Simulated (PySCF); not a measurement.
These are PySCF with TPSSh-D3(BJ)/def2-TZVP // TPSS-D3(BJ)/def2-SVP values and carry that method's errors. All species are isolated molecules in the gas phase. 

Reference species: [Cu(CO)(CH3)] (neutral, multiplicity 1).

- HOMO = -6.03 eV
- LUMO = -2.68 eV
- mean distance from the central atom to its bonded neighbours = 1.875 Å
- coordination number = 2

Changed species: [Cu(CO)(H)] (L = CO, X = H; the reference has L = CO, X = CH3).

What does the change do to the HOMO, LUMO, mean distance from the central atom to its bonded neighbours and coordination number?

the HOMO drops by 0.47 eV, to -6.50 eV; the LUMO falls by 0.19 eV, to -2.87 eV; the mean distance from the central atom to its bonded neighbours decreases by 0.196 Å, to 1.679 Å; the coordination number stays essentially unchanged.
